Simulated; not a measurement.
Values are calculated unless marked as measured or tabulated.
Pm V, 57 electrons, occupied as [Kr] 4d10 4f3 5s2 5p5.75 5f0.25 (fractional occupations, a model configuration).

Code: a radial shooting solver on a logarithmic mesh with Libxc functionals. Model: Dirac Kohn-Sham, LDA (Slater exchange, Perdew-Wang correlation), spin-unpolarised, spherical densities, finite nucleus; open shells fill j = l - 1/2 first; Fermi nuclear charge, rms radius 4.962 fm.

Energy parts (hartree):
total: -10016.0718
kinetic: 10827.5450
electron-nucleus: -24403.0627
Hartree: 3780.0591
exchange-correlation: -220.6132

Orbitals (lengths in bohr, moments of r in powers of bohr; r(90%) holds 90 % of the orbital's charge):
orbital,occ.,eigenvalue (hartree),<r^2>,r(90%),<r^4>
1s1/2,2,-1653.096,0.0007328,0.0419,1.421e-06
2s1/2,2,-270.3683,0.01152,0.153,0.0002295
2p1/2,2,-256.2547,0.008398,0.136,0.0001430
2p3/2,4,-235.6960,0.009645,0.144,0.0001828
3s1/2,2,-60.55531,0.07767,0.383,0.009134
3p1/2,2,-54.48756,0.07270,0.376,0.008386
3p3/2,4,-50.35706,0.08000,0.393,0.01009
3d3/2,4,-39.76309,0.06458,0.366,0.007487
3d5/2,6,-38.86749,0.06663,0.371,0.007928
4s1/2,2,-13.61226,0.3944,0.849,0.2260
4p1/2,2,-11.29800,0.4168,0.881,0.2594
4p3/2,4,-10.37935,0.4563,0.921,0.3107
4d3/2,4,-6.55648,0.5274,1.01,0.4489
4d5/2,6,-6.39115,0.5426,1.03,0.4752
5s1/2,2,-3.18648,2.086,1.95,6.256
5p1/2,2,-2.50649,2.512,2.15,9.264
5p3/2,3.75,-2.35353,2.750,2.25,11.07
4f5/2,3,-1.95336,0.9332,1.44,1.945
4f7/2,0,-1.93172,0.9490,1.45,2.012
5d3/2,0,-1.40062,4.507,2.93,31.12
5d5/2,0,-1.38172,4.621,2.96,32.67
6s1/2,0,-1.16534,9.625,4.14,128.2
6p1/2,0,-0.96721,12.12,4.65,203.9
6p3/2,0,-0.93220,12.99,4.81,233.6
5f5/2,0.25,-0.64432,14.27,5.23,309.8
5f7/2,0,-0.64289,14.36,5.25,313.5
6f5/2,0,-0.38557,48.30,9.32,3285
6f7/2,0,-0.38485,48.50,9.34,3312

The highest occupied level is 5f5/2 at -17.533 eV. The configuration is held as typed, so some empty levels lie below it. The electron density at the nucleus is 4.908e+05 e/bohr^3. Summed over all electrons, <r^2> = 36.05 bohr^2, which gives a Langevin (diamagnetic) susceptibility term of -28.5 x 10^-6 cm^3/mol.

The run behind this took 0.23 s (wall time) on one thread (processor not recorded).
